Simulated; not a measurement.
The gradient vanishes at this geometry of C2H8Ge2 (drawn as [GeH3]/[CH]=[CH]/[GeH3]) (point group Cs).

```xyz
12

Ge     2.1579     0.5086     0.9192
C      0.2482     0.3904     0.4745
C     -0.2520    -0.4008    -0.4853
Ge    -2.1586    -0.5051    -0.9159
H      2.6991    -0.8812     1.3362
H      2.9665     0.9977    -0.3077
H      2.3629     1.5024     2.0873
H     -0.4319     1.0203     1.0610
H      0.4217    -1.0344    -1.0764
H     -2.9282     0.4515     0.0260
H     -2.6793    -1.9525    -0.7289
H     -2.4061    -0.0969    -2.3901
```
Charge 0, spin multiplicity 1.

**Question.** A frequency calculation with PBE/def2-TZVP, restricted follows. What does it show?

**Answer.** First-order saddle, 111i cm⁻¹. Harmonic wavenumbers (cm⁻¹): 111i, 110, 124, 138, 176, 464, 481, 557, 566, 616, 721, 732, 788, 807, 844, 849, 852, 855, 995, 1152, 1265, 1570, 2070, 2076, 2076, 2081, 2090, 2092, 3036, 3046. The lowest imaginary mode moves mainly H7, H6, H5, H9, H8. Stepping along it and relaxing lowers the energy by 1.02 kcal/mol: the bonds are kept (that point against this one: another conformation, C–C–Ge–H torsions 0/120° against 0/59/61/120/121/179°), and the point group is then C2h (minimum).
